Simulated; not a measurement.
Nudged elastic band run: ClF₃H₃PZr

The input (input.yaml):

```yaml
crystal:
  periodic: [false, false, false]
  atoms:
    - { symbol: Zr, position_ang: [0.215403, -0.180401, 0.083592] }
    - { symbol: Cl, position_ang: [0.6768, 0.529737, 2.286026] }
    - { symbol: F, position_ang: [1.85738, -0.271913, -0.858789] }
    - { symbol: F, position_ang: [-0.886893, 1.066067, -0.837228] }
    - { symbol: F, position_ang: [-0.540735, -1.925238, 0.054619] }
    - { symbol: P, position_ang: [-3.513522, -0.137912, 1.637147] }
    - { symbol: H, position_ang: [-3.137244, 0.651863, 0.506407] }
    - { symbol: H, position_ang: [-2.86901, -1.315383, 1.146544] }
    - { symbol: H, position_ang: [-2.383179, 0.271081, 2.412285] }
basis:
  gaussian: { orbitals: def2-SVP }
hamiltonian:
  xc: b3lyp
  dispersion: d4
neb:
  order_check: false
  images: 5
  f_tol: 0.03
  max_iterations: 60
  final_atoms:
    - { symbol: Zr, position_ang: [-0.49163085, -0.21519372, -0.14986367] }
    - { symbol: Cl, position_ang: [0.13548605, 1.14928152, 2.5434237] }
    - { symbol: F, position_ang: [0.93962747, -1.26576397, 0.54522223] }
    - { symbol: F, position_ang: [-0.17979012, 1.57714933, -0.71628853] }
    - { symbol: F, position_ang: [-1.01138138, -1.11517605, -1.73706453] }
    - { symbol: P, position_ang: [-2.70566529, -0.32705888, 1.3091441] }
    - { symbol: H, position_ang: [-3.61193142, -0.58456561, 0.23715897] }
    - { symbol: H, position_ang: [-2.50361959, -1.70287445, 1.64815857] }
    - { symbol: H, position_ang: [-1.15209488, 1.17210283, 2.75071216] }
  initial_path:
    images:
      - { positions_ang: [[0.215403, -0.180401, 0.083592], [0.6768, 0.529737, 2.286026], [1.85738, -0.271913, -0.858789], [-0.886893, 1.066067, -0.837228], [-0.540735, -1.925238, 0.054619], [-3.513522, -0.137912, 1.637147], [-3.137244, 0.651863, 0.506407], [-2.86901, -1.315383, 1.146544], [-2.383179, 0.271081, 2.412285]] }
      - { positions_ang: [[0.14274971, -0.16260329, 0.04953234], [0.45985891, 0.41957961, 2.46823865], [1.85712228, -0.27227314, -0.80056681], [-0.88492567, 1.18990104, -0.8423081], [-0.69417405, -1.87366764, -0.12497394], [-3.24739603, -0.06544289, 1.39005784], [-3.26544811, 0.14738043, 0.40529115], [-2.83510975, -0.93974611, 1.52748435], [-2.11367728, 0.244773, 2.35784752]] }
      - { positions_ang: [[0.07009642, -0.14480558, 0.01547267], [0.24291781, 0.30942221, 2.6504513], [1.85686456, -0.27263328, -0.74234461], [-0.88295834, 1.31373507, -0.8473882], [-0.84761311, -1.82209728, -0.30456688], [-2.98127006, 0.00702622, 1.14296867], [-3.39365222, -0.35710214, 0.30417529], [-2.80120951, -0.56410922, 1.90842471], [-1.84417556, 0.218465, 2.30341005]] }
      - { positions_ang: [[-0.00255687, -0.12700788, -0.01858699], [0.02597672, 0.19926482, 2.83266395], [1.85660684, -0.27299343, -0.68412242], [-0.88099102, 1.43756911, -0.8524683], [-1.00105216, -1.77052692, -0.48415982], [-2.71514408, 0.07949532, 0.89587951], [-3.52185633, -0.86158472, 0.20305944], [-2.76730926, -0.18847233, 2.28936506], [-1.57467384, 0.19215701, 2.24897257]] }
      - { positions_ang: [[-0.16558153, -0.15640316, -0.06234589], [0.06247983, 0.51593706, 2.73625054], [1.55094705, -0.60391694, -0.27434087], [-0.64725738, 1.48409585, -0.80707505], [-1.00449523, -1.55207663, -0.90179472], [-2.71198449, -0.05602274, 1.03363437], [-3.55188136, -0.76924501, 0.21442595], [-2.6794127, -0.69327303, 2.07562956], [-1.43381419, 0.51880561, 2.4162191]] }
      - { positions_ang: [[-0.32860619, -0.18579844, -0.10610478], [0.09898294, 0.83260929, 2.63983712], [1.24528726, -0.93484046, 0.13544068], [-0.41352375, 1.53062259, -0.76168179], [-1.00793831, -1.33362634, -1.31942962], [-2.70882489, -0.19154081, 1.17138924], [-3.58190639, -0.67690531, 0.22579246], [-2.59151615, -1.19807374, 1.86189407], [-1.29295453, 0.84545422, 2.58346563]] }
      - { positions_ang: [[-0.49163085, -0.21519372, -0.14986367], [0.13548605, 1.14928152, 2.5434237], [0.93962747, -1.26576397, 0.54522223], [-0.17979012, 1.57714933, -0.71628853], [-1.01138138, -1.11517605, -1.73706453], [-2.70566529, -0.32705888, 1.3091441], [-3.61193142, -0.58456561, 0.23715897], [-2.50361959, -1.70287445, 1.64815857], [-1.15209488, 1.17210283, 2.75071216]] }
```

Launched with:

```bash
$ dft run input.yaml --threads 4 --pin off --max-ram 5120MiB --backend cpu --events-out ev --progress --plain --runs-dir out
```

Output, in part (warnings, iteration lines, the closing report on the highest movable image, with atoms numbered from 0):

```
NEB end point (image 0): max|allowed force component| = 1.658e-2 eV/Å (the criterion of neb.relax_end_points is 1.000e-2)
NEB end point (image 6): max|allowed force component| = 6.807e-3 eV/Å (the criterion of neb.relax_end_points is 1.000e-2)
NEB iter   1: max|band force component| = 2.840e1 eV/Å  barrier→ = 13.1025 eV  barrier← = 11.6115 eV  Δτ_max = 0.2000 Å  (206 SCF iters)
NEB iter   2: max|band force component| = 1.379e1 eV/Å  barrier→ = 5.6987 eV  barrier← = 4.2077 eV  Δτ_max = 0.2000 Å  (184 SCF iters)
NEB iter   3: max|band force component| = 1.027e1 eV/Å  barrier→ = 3.4883 eV  barrier← = 1.9973 eV  Δτ_max = 0.2000 Å  (168 SCF iters)
NEB iter   4: max|band force component| = 6.487e0 eV/Å  barrier→ = 2.1215 eV  barrier← = 0.6304 eV  Δτ_max = 0.2000 Å  (161 SCF iters)
NEB iter   5: max|band force component| = 2.155e0 eV/Å  barrier→ = 2.0032 eV  barrier← = 0.5122 eV  Δτ_max = 0.2000 Å  (155 SCF iters)
NEB iter   6: max|band force component| = 3.543e0 eV/Å  barrier→ = 1.9344 eV  barrier← = 0.4434 eV  Δτ_max = 0.1006 Å  (160 SCF iters)
NEB iter   7: max|band force component| = 2.085e0 eV/Å  barrier→ = 1.8915 eV  barrier← = 0.4005 eV  Δτ_max = 0.1975 Å  (158 SCF iters)
NEB iter   8: max|band force component| = 1.129e0 eV/Å  barrier→ = 1.7528 eV  barrier← = 0.2617 eV  Δτ_max = 0.2000 Å  (165 SCF iters)
NEB iter   9: max|band force component| = 2.025e0 eV/Å  barrier→ = 1.6494 eV  barrier← = 0.1584 eV  Δτ_max = 0.1004 Å  (167 SCF iters)
NEB iter  10: max|band force component| = 8.577e-1 eV/Å  barrier→ = 1.5948 eV  barrier← = 0.1038 eV  Δτ_max = 0.2000 Å  (155 SCF iters)
NEB iter  11: max|band force component| = 8.391e-1 eV/Å  barrier→ = 1.7332 eV  barrier← = 0.2422 eV  Δτ_max = 0.2000 Å  (168 SCF iters)
NEB iter  12: max|band force component| = 9.182e-1 eV/Å  barrier→ = 1.5619 eV  barrier← = 0.0709 eV  CI = image 4  Δτ_max = 0.2000 Å  (160 SCF iters)
NEB iter  13: max|band force component| = 6.374e-1 eV/Å  barrier→ = 1.6671 eV  barrier← = 0.1761 eV  CI = image 4  Δτ_max = 0.2000 Å  (162 SCF iters)
NEB iter  14: max|band force component| = 8.668e-1 eV/Å  barrier→ = 1.7416 eV  barrier← = 0.2506 eV  CI = image 4  Δτ_max = 0.1004 Å  (159 SCF iters)
NEB iter  15: max|band force component| = 4.369e-1 eV/Å  barrier→ = 1.7189 eV  barrier← = 0.2279 eV  CI = image 4  Δτ_max = 0.1011 Å  (154 SCF iters)
NEB iter  16: max|band force component| = 1.710e-1 eV/Å  barrier→ = 1.7011 eV  barrier← = 0.2101 eV  CI = image 4  Δτ_max = 0.1718 Å  (154 SCF iters)
NEB iter  17: max|band force component| = 1.746e-1 eV/Å  barrier→ = 1.6851 eV  barrier← = 0.1941 eV  CI = image 4  Δτ_max = 0.0864 Å  (155 SCF iters)
NEB iter  18: max|band force component| = 1.862e-1 eV/Å  barrier→ = 1.6840 eV  barrier← = 0.1930 eV  CI = image 4  Δτ_max = 0.0433 Å  (154 SCF iters)
NEB iter  19: max|band force component| = 1.238e-1 eV/Å  barrier→ = 1.6840 eV  barrier← = 0.1930 eV  CI = image 4  Δτ_max = 0.0434 Å  (161 SCF iters)
NEB iter  20: max|band force component| = 8.069e-2 eV/Å  barrier→ = 1.6836 eV  barrier← = 0.1926 eV  CI = image 4  Δτ_max = 0.0858 Å  (156 SCF iters)
NEB iter  21: max|band force component| = 1.008e-1 eV/Å  barrier→ = 1.6834 eV  barrier← = 0.1924 eV  CI = image 4  Δτ_max = 0.0430 Å  (147 SCF iters)
NEB iter  22: max|band force component| = 9.072e-2 eV/Å  barrier→ = 1.6834 eV  barrier← = 0.1923 eV  CI = image 4  Δτ_max = 0.0431 Å  (143 SCF iters)
NEB iter  23: max|band force component| = 7.101e-2 eV/Å  barrier→ = 1.6833 eV  barrier← = 0.1923 eV  CI = image 4  Δτ_max = 0.0858 Å  (141 SCF iters)
NEB iter  24: max|band force component| = 8.977e-2 eV/Å  barrier→ = 1.6833 eV  barrier← = 0.1923 eV  CI = image 4  Δτ_max = 0.0431 Å  (150 SCF iters)
NEB iter  25: max|band force component| = 6.018e-2 eV/Å  barrier→ = 1.6833 eV  barrier← = 0.1923 eV  CI = image 4  Δτ_max = 0.0429 Å  (138 SCF iters)
NEB iter  26: max|band force component| = 5.322e-2 eV/Å  barrier→ = 1.6833 eV  barrier← = 0.1923 eV  CI = image 4  Δτ_max = 0.0431 Å  (144 SCF iters)
NEB iter  27: max|band force component| = 1.645e-2 eV/Å  barrier→ = 1.6833 eV  barrier← = 0.1923 eV  CI = image 4  Δτ_max = 0.0000 Å  (284 SCF iters)
Total energy: -31287.08790230 eV, -1149.7792732596 hartree
Atom 0 at    -0.485050    -0.173393     0.051165 Å, force    -0.000388     0.000190     0.000250 eV/Å
Atom 1 at     0.058418     1.436579     2.209537 Å, force     0.001649     0.000801    -0.000201 eV/Å
Atom 2 at     1.064283    -1.164992     0.530355 Å, force     0.000614    -0.000642     0.000368 eV/Å
Atom 3 at    -0.325554     1.386685    -1.023141 Å, force    -0.000264     0.000369    -0.000290 eV/Å
Atom 4 at    -1.277338    -1.367001    -1.200284 Å, force    -0.000016     0.000053    -0.000181 eV/Å
Atom 5 at    -2.688474    -0.352167     1.729224 Å, force    -0.000277    -0.000563    -0.001116 eV/Å
Atom 6 at    -3.309125    -0.078555     0.471373 Å, force     0.000260    -0.000118     0.000728 eV/Å
Atom 7 at    -2.409376    -1.730799     1.476852 Å, force    -0.000065     0.000528     0.000142 eV/Å
Atom 8 at    -1.208783     0.731545     2.185523 Å, force    -0.001514    -0.000619     0.000300 eV/Å
Dipole moment:    -0.228277     0.004203     0.211053 e Å
```

The forces met the threshold. A vibrational analysis at the climbing image gives one clearly imaginary mode, 421i cm⁻¹: a first-order saddle point. The orbitals stay closed-shell, which can raise the energy where a bond breaks towards radicals; this wasn't checked here.

Final band (atoms are numbered from 1 in the order of the input):

| image | path coordinate (Å) | energy (eV) | P6–H9 (Å) | Zr1–P6 (Å) | Cl2–H9 (Å) |
| --- | --- | --- | --- | --- | --- |
| 0 | 0.00 | 0.00 | 1.43 | 4.04 | 3.07 |
| 1 | 1.28 | 0.05 | 1.43 | 4.38 | 3.02 |
| 2 | 2.57 | 0.12 | 1.43 | 4.36 | 2.78 |
| 3 | 3.85 | 0.51 | 1.44 | 3.50 | 2.34 |
| 4 | 5.13 | 1.68 | 1.89 | 2.78 | 1.45 |
| 5 | 6.02 | 1.50 | 2.43 | 2.66 | 1.31 |
| 6 | 6.90 | 1.49 | 2.60 | 2.65 | 1.30 |

The run took 6.3 min on 4 threads of Arm Neoverse V1, with other jobs on the host, peak memory 0.34 GiB.
